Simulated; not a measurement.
Reactions of BrClZn, SMILES `[Cl][Zn][Br]`.

Program: an electronic-structure code. Geometries: PBE0-D4/def2-TZVP. ΔE: electronic, gas phase. CCSD(T)/CBS adds triple-zeta CCSD(T) − MP2 to the extrapolated MP2 energy (def2 sets, frozen cores). This one scheme is used for every species, atoms too. Functionals use def2-TZVPP. No spin–orbit coupling; open shells (•) take unrestricted orbitals. Spin–orbit coupling would lower the free atoms: a little for Cl; clearly for Br. Bonds to Br, Zn are less sure, by a few kJ/mol each and by 10 to 20 or more in all where they break to atoms, as the def2 sets lack core-valence functions. Scalar relativity is left out up to krypton. Each species was taken in one conformer, which may not be the lowest.

| reaction | ωB97X-V (kJ/mol) | MP2/CBS(def2) (kJ/mol) | r2SCAN-D4 (kJ/mol) | CCSD(T)/CBS(def2) (kJ/mol) |
| --- | --- | --- | --- | --- |
| `[Cl][Zn][Br]` → Br• + Cl• + Zn (atom) | 622 | 670 | 632 | 625 |
| `[Cl][Zn][Br]` + dimethylamine → `C[N](C)[Zn][Br]` + HCl | 127 | 123 | 124 | 127 |
| `[Cl][Zn][Br]` + CH₃SH → `C[S][Zn][Cl]` + HBr | 64 | 61 | 58 | 64 |
| `[Cl][Zn][Br]` + CH₃SH → `C[S][Zn][Br]` + HCl | 49 | 43 | 43 | 46 |

Largest T1 diagnostic: 0.017, for Zn (atom).

Wall-clock times of runs on species here: PBE0-D4/def2-TZVP vibrational analysis (8 runs), 1.5 s to 6.3 min each. They ran on 2 to 4 threads of various AMD EPYC, Arm Neoverse and Intel Xeon processors (where recorded), plus one NVIDIA H100 GPU for one of the runs. Some shared hosts and GPUs; development build.
